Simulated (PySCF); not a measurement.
PySCF input file for Be(NH2)(NMe2) (C₂H₈BeN₂), SMILES C[N](C)[Be][NH2], CAM-B3LYP/def2-TZVP. The structure is a stationary point at PBE0-D3(BJ)/def2-SVP. The values are those of a single conformer.

```python
import numpy as np
from pyscf import gto, scf, dft, lo
from pyscf.data import radii
from pyscf.prop.polarizability import rks as pol

mol = gto.M(
    atom='''
    Be   -0.00000000   -0.00000000    1.01714298
    N    -0.00000000    0.00000000    2.51890813
    H     0.82513318    0.00000000    3.10857976
    H    -0.82513318    0.00000000    3.10857976
    N     0.00000000   -0.00000000   -0.49001777
    C     0.00000000    1.20023569   -1.28500280
    C    -0.00000000   -1.20023569   -1.28500280
    H    -0.88975354    1.26486890   -1.94434683
    H     0.88975354    1.26486890   -1.94434683
    H     0.00000000    2.09697870   -0.64527153
    H     0.88975354   -1.26486890   -1.94434682
    H    -0.88975354   -1.26486890   -1.94434682
    H    -0.00000000   -2.09697870   -0.64527153
    ''',
    basis='def2-TZVP',
    charge=0,
    spin=0,
    symmetry=True,
    max_memory=1600,
    verbose=4,
)
mf = dft.RKS(mol, xc='cam-b3lyp').density_fit(auxbasis='def2-universal-jkfit')
mf.grids.level = 3
mf.conv_tol = 1e-10
mf.max_cycle = 100
mf.kernel()
mf.analyze()

# [left out here: the lines that compute and print the populations, bond orders and multipoles]
```

Program output:

```
[...]
MO #133 (A1 #54), energy= 3.12259804347537 occ= 0
MO #134 (B2 #36), energy= 3.16808568625912 occ= 0
MO #135 (A1 #55), energy= 3.1868492259723 occ= 0
MO #136 (A2 #17), energy= 3.200044497556 occ= 0
MO #137 (B2 #37), energy= 3.2215052928699 occ= 0
MO #138 (A1 #56), energy= 3.25243699506021 occ= 0
MO #139 (B1 #29), energy= 3.25424435113638 occ= 0
MO #140 (B1 #30), energy= 3.29526341283115 occ= 0
MO #141 (B2 #38), energy= 3.3403376160169 occ= 0
MO #142 (B1 #31), energy= 3.37762031268408 occ= 0
MO #143 (A2 #18), energy= 3.42691181994383 occ= 0
MO #144 (A2 #19), energy= 3.48020705135488 occ= 0
MO #145 (A1 #57), energy= 3.48847581929111 occ= 0
MO #146 (B2 #39), energy= 3.56243599978057 occ= 0
MO #147 (A2 #20), energy= 3.61432152407132 occ= 0
MO #148 (B1 #32), energy= 3.61649685387587 occ= 0
MO #149 (A1 #58), energy= 3.65256696253044 occ= 0
MO #150 (A1 #59), energy= 3.67981420788871 occ= 0
MO #151 (B2 #40), energy= 3.75171330073737 occ= 0
MO #152 (A1 #60), energy= 3.78476301140533 occ= 0
MO #153 (B2 #41), energy= 3.96948752503351 occ= 0
MO #154 (B2 #42), energy= 4.08705281433513 occ= 0
MO #155 (B1 #33), energy= 4.1024493306093 occ= 0
MO #156 (A1 #61), energy= 4.18808936288612 occ= 0
MO #157 (A2 #21), energy= 4.21299698401175 occ= 0
MO #158 (B2 #43), energy= 4.2503424168762 occ= 0
MO #159 (A1 #62), energy= 4.30276078994878 occ= 0
MO #160 (A2 #22), energy= 4.34537844030981 occ= 0
MO #161 (B2 #44), energy= 4.34638777910649 occ= 0
MO #162 (A1 #63), energy= 4.4049827092258 occ= 0
MO #163 (B1 #34), energy= 4.42167329298161 occ= 0
MO #164 (B2 #45), energy= 4.42359432873976 occ= 0
MO #165 (B1 #35), energy= 4.55835432165156 occ= 0
MO #166 (A1 #64), energy= 4.68862199406564 occ= 0
MO #167 (A2 #23), energy= 4.69660100573636 occ= 0
MO #168 (A1 #65), energy= 4.82614164690864 occ= 0
MO #169 (A2 #24), energy= 4.85282296757282 occ= 0
MO #170 (B2 #46), energy= 4.88915601846206 occ= 0
MO #171 (B1 #36), energy= 4.97170803573884 occ= 0
MO #172 (B1 #37), energy= 5.05097380139975 occ= 0
MO #173 (A1 #66), energy= 5.0652933385223 occ= 0
MO #174 (B2 #47), energy= 5.13119521939549 occ= 0
MO #175 (B1 #38), energy= 5.14166260540805 occ= 0
MO #176 (A1 #67), energy= 5.1870716734386 occ= 0
MO #177 (A2 #25), energy= 5.26573623902956 occ= 0
MO #178 (B2 #48), energy= 5.39064719229081 occ= 0
MO #179 (B1 #39), energy= 5.41066908558596 occ= 0
MO #180 (A1 #68), energy= 5.49060545093901 occ= 0
MO #181 (B1 #40), energy= 5.57491986896731 occ= 0
MO #182 (B2 #49), energy= 5.58834699881941 occ= 0
MO #183 (A1 #69), energy= 5.61470197392925 occ= 0
MO #184 (A1 #70), energy= 5.74688190209771 occ= 0
MO #185 (B2 #50), energy= 5.9229825107952 occ= 0
MO #186 (A1 #71), energy= 7.1243845000046 occ= 0
MO #187 (A1 #72), energy= 8.31711351926668 occ= 0
MO #188 (A1 #73), energy= 22.3841852797174 occ= 0
MO #189 (B2 #51), energy= 22.4248409689786 occ= 0
MO #190 (A1 #74), energy= 31.8200811518662 occ= 0
MO #191 (A1 #75), energy= 32.4863494122759 occ= 0
 ** Mulliken pop on meta-lowdin orthogonal AOs  **
 ** Mulliken pop  **
pop of  0 Be 1s           1.99973
pop of  0 Be 2s           0.49774
pop of  0 Be 3s           0.00197
pop of  0 Be 4s           0.00008
pop of  0 Be 5s           0.00029
pop of  0 Be 2px          0.08042
pop of  0 Be 2py          0.06255
pop of  0 Be 2pz          0.03016
pop of  0 Be 3px          0.00312
pop of  0 Be 3py          0.00172
pop of  0 Be 3pz          0.01291
pop of  0 Be 4px          0.00007
pop of  0 Be 4py          0.00024
pop of  0 Be 4pz          0.00377
pop of  0 Be 3dxy         0.00000
pop of  0 Be 3dyz         0.00464
pop of  0 Be 3dz^2        0.00089
pop of  0 Be 3dxz         0.00532
pop of  0 Be 3dx2-y2      0.00015
pop of  1 N 1s            1.99991
pop of  1 N 2s            1.41250
pop of  1 N 3s            0.00444
pop of  1 N 4s            0.00174
pop of  1 N 5s            0.00027
pop of  1 N 2px           1.24087
pop of  1 N 2py           1.85942
pop of  1 N 2pz           1.50508
pop of  1 N 3px           0.00552
pop of  1 N 3py           0.05175
pop of  1 N 3pz           0.00414
pop of  1 N 4px           0.00105
pop of  1 N 4py           0.00512
pop of  1 N 4pz           0.00301
pop of  1 N 3dxy          0.00000
pop of  1 N 3dyz          0.00074
pop of  1 N 3dz^2         0.00429
pop of  1 N 3dxz          0.00185
pop of  1 N 3dx2-y2       0.00198
pop of  1 N 4dxy          0.00000
pop of  1 N 4dyz          0.00061
pop of  1 N 4dz^2         0.00113
pop of  1 N 4dxz          0.00088
pop of  1 N 4dx2-y2       0.00006
pop of  1 N 4f-3          0.00017
pop of  1 N 4f-2          0.00000
pop of  1 N 4f-1          0.00042
pop of  1 N 4f+0          0.00099
pop of  1 N 4f+1          0.00020
pop of  1 N 4f+2          0.00073
pop of  1 N 4f+3          0.00027
pop of  2 H 1s            0.76252
pop of  2 H 2s            0.00458
pop of  2 H 3s            0.00360
pop of  2 H 2px           0.00045
pop of  2 H 2py           0.00133
pop of  2 H 2pz           0.00034
pop of  3 H 1s            0.76252
pop of  3 H 2s            0.00458
pop of  3 H 3s            0.00360
pop of  3 H 2px           0.00045
pop of  3 H 2py           0.00133
pop of  3 H 2pz           0.00034
pop of  4 N 1s            1.99992
pop of  4 N 2s            1.36214
pop of  4 N 3s            0.00495
pop of  4 N 4s            0.00156
pop of  4 N 5s            0.00029
pop of  4 N 2px           1.76771
pop of  4 N 2py           1.11602
pop of  4 N 2pz           1.45037
pop of  4 N 3px           0.03439
pop of  4 N 3py           0.00323
pop of  4 N 3pz           0.00281
pop of  4 N 4px           0.00187
pop of  4 N 4py           0.00048
pop of  4 N 4pz           0.00358
pop of  4 N 3dxy          0.00004
pop of  4 N 3dyz          0.00164
pop of  4 N 3dz^2         0.00470
pop of  4 N 3dxz          0.00279
pop of  4 N 3dx2-y2       0.00160
pop of  4 N 4dxy          0.00012
pop of  4 N 4dyz          0.00071
pop of  4 N 4dz^2         0.00138
pop of  4 N 4dxz          0.00170
pop of  4 N 4dx2-y2       0.00009
pop of  4 N 4f-3          0.00025
pop of  4 N 4f-2          0.00000
pop of  4 N 4f-1          0.00014
pop of  4 N 4f+0          0.00101
pop of  4 N 4f+1          0.00043
pop of  4 N 4f+2          0.00047
pop of  4 N 4f+3          0.00019
pop of  5 C 1s            1.99989
pop of  5 C 2s            1.01521
pop of  5 C 3s            0.00249
pop of  5 C 4s            0.00109
pop of  5 C 5s            0.00009
pop of  5 C 2px           1.12644
pop of  5 C 2py           0.98109
pop of  5 C 2pz           1.06584
pop of  5 C 3px           0.00407
pop of  5 C 3py           0.00391
pop of  5 C 3pz           0.00271
pop of  5 C 4px           0.00017
pop of  5 C 4py           0.00049
pop of  5 C 4pz           0.00106
pop of  5 C 3dxy          0.00146
pop of  5 C 3dyz          0.00192
pop of  5 C 3dz^2         0.00050
pop of  5 C 3dxz          0.00238
pop of  5 C 3dx2-y2       0.00181
pop of  5 C 4dxy          0.00000
pop of  5 C 4dyz          0.00026
pop of  5 C 4dz^2         0.00011
pop of  5 C 4dxz          0.00014
pop of  5 C 4dx2-y2       0.00019
pop of  5 C 4f-3          0.00006
pop of  5 C 4f-2          0.00002
pop of  5 C 4f-1          0.00006
pop of  5 C 4f+0          0.00003
pop of  5 C 4f+1          0.00008
pop of  5 C 4f+2          0.00186
pop of  5 C 4f+3          0.00008
pop of  6 C 1s            1.99989
pop of  6 C 2s            1.01521
pop of  6 C 3s            0.00249
pop of  6 C 4s            0.00109
pop of  6 C 5s            0.00009
pop of  6 C 2px           1.12644
pop of  6 C 2py           0.98109
pop of  6 C 2pz           1.06584
pop of  6 C 3px           0.00407
pop of  6 C 3py           0.00391
pop of  6 C 3pz           0.00271
pop of  6 C 4px           0.00017
pop of  6 C 4py           0.00049
pop of  6 C 4pz           0.00106
pop of  6 C 3dxy          0.00146
pop of  6 C 3dyz          0.00192
pop of  6 C 3dz^2         0.00050
pop of  6 C 3dxz          0.00238
pop of  6 C 3dx2-y2       0.00181
pop of  6 C 4dxy          0.00000
pop of  6 C 4dyz          0.00026
pop of  6 C 4dz^2         0.00011
pop of  6 C 4dxz          0.00014
pop of  6 C 4dx2-y2       0.00019
pop of  6 C 4f-3          0.00006
pop of  6 C 4f-2          0.00002
pop of  6 C 4f-1          0.00006
pop of  6 C 4f+0          0.00003
pop of  6 C 4f+1          0.00008
pop of  6 C 4f+2          0.00186
pop of  6 C 4f+3          0.00008
pop of  7 H 1s            0.90524
pop of  7 H 2s            0.00342
pop of  7 H 3s            0.00248
pop of  7 H 2px           0.00060
pop of  7 H 2py           0.00009
pop of  7 H 2pz           0.00032
pop of  8 H 1s            0.90524
pop of  8 H 2s            0.00342
pop of  8 H 3s            0.00248
pop of  8 H 2px           0.00060
pop of  8 H 2py           0.00009
pop of  8 H 2pz           0.00032
pop of  9 H 1s            0.88972
pop of  9 H 2s            0.00388
pop of  9 H 3s            0.00215
pop of  9 H 2px           0.00005
pop of  9 H 2py           0.00061
pop of  9 H 2pz           0.00023
pop of  10 H 1s           0.90524
pop of  10 H 2s           0.00342
pop of  10 H 3s           0.00248
pop of  10 H 2px          0.00060
pop of  10 H 2py          0.00009
pop of  10 H 2pz          0.00032
pop of  11 H 1s           0.90524
pop of  11 H 2s           0.00342
pop of  11 H 3s           0.00248
pop of  11 H 2px          0.00060
pop of  11 H 2py          0.00009
pop of  11 H 2pz          0.00032
pop of  12 H 1s           0.88972
pop of  12 H 2s           0.00388
pop of  12 H 3s           0.00215
pop of  12 H 2px          0.00005
pop of  12 H 2py          0.00061
pop of  12 H 2pz          0.00023
 [note: PySCF takes these on meta-Lowdin orbitals]
 ** Mulliken atomic charges  **
charge of    0Be =      1.29423
charge of    1N =     -1.10914
charge of    2H =      0.22718
charge of    3H =      0.22718
charge of    4N =     -0.76657
charge of    5C =     -0.21551
charge of    6C =     -0.21551
charge of    7H =      0.08786
charge of    8H =      0.08786
charge of    9H =      0.10335
charge of   10H =      0.08786
charge of   11H =      0.08786
charge of   12H =      0.10335
Dipole moment(X, Y, Z, Debye): -0.00000,  0.00000,  0.46699
Mulliken charges [ 0.1617 -0.5606  0.2034  0.2034 -0.019  -0.3218 -0.3218  0.1048  0.1048
  0.1178  0.1048  0.1048  0.1178] spin [0. 0. 0. 0. 0. 0. 0. 0. 0. 0. 0. 0. 0.]
lowdin charges [ 0.0065 -0.3052  0.1588  0.1588 -0.0319 -0.3311 -0.3311  0.1073  0.1073
  0.123   0.1073  0.1073  0.123 ] spin [0. 0. 0. 0. 0. 0. 0. 0. 0. 0. 0. 0. 0.]
meta_lowdin charges [ 1.2942 -1.1091  0.2272  0.2272 -0.7666 -0.2155 -0.2155  0.0879  0.0879
  0.1034  0.0879  0.0879  0.1034] spin [0. 0. 0. 0. 0. 0. 0. 0. 0. 0. 0. 0. 0.]
IAO charges [ 1.5355 -1.2817  0.2581  0.2581 -0.9061 -0.2809 -0.2809  0.1087  0.1087
  0.1316  0.1087  0.1087  0.1316] spin [0. 0. 0. 0. 0. 0. 0. 0. 0. 0. 0. 0. 0.]
bond order Be1-N2: Mayer 1.205, Wiberg (Lowdin) 1.476
bond order Be1-H3: Mayer 0.011, Wiberg (Lowdin) 0.101
bond order N2-H3: Mayer 0.930, Wiberg (Lowdin) 0.959
bond order Be1-H4: Mayer 0.011, Wiberg (Lowdin) 0.101
bond order N2-H4: Mayer 0.930, Wiberg (Lowdin) 0.959
bond order Be1-N5: Mayer 1.336, Wiberg (Lowdin) 1.201
bond order Be1-C6: Mayer 0.031, Wiberg (Lowdin) 0.192
bond order N5-C6: Mayer 0.962, Wiberg (Lowdin) 1.366
bond order Be1-C7: Mayer 0.031, Wiberg (Lowdin) 0.192
bond order N5-C7: Mayer 0.962, Wiberg (Lowdin) 1.366
bond order C6-C7: Mayer -0.011, Wiberg (Lowdin) 0.191
bond order C6-H8: Mayer 0.963, Wiberg (Lowdin) 0.918
bond order C6-H9: Mayer 0.963, Wiberg (Lowdin) 0.918
bond order C6-H10: Mayer 0.982, Wiberg (Lowdin) 0.905
bond order C7-H11: Mayer 0.963, Wiberg (Lowdin) 0.918
bond order C7-H12: Mayer 0.963, Wiberg (Lowdin) 0.918
bond order C7-H13: Mayer 0.982, Wiberg (Lowdin) 0.905
dipole / D [-0.     0.     0.467] traceless quadrupole (Buckingham) / D A [[-0.0653  0.      0.    ]
 [ 0.     -2.2872 -0.    ]
 [ 0.     -0.      2.3524]]
ESP charges [ 0.882  -1.4163  0.4497  0.4497 -0.2826 -0.55   -0.55    0.1792  0.1792
  0.1503  0.1792  0.1792  0.1503]
Isotropic polarizability 56.5727748688
Polarizability anisotropy 19.310156622
```

The run converged.
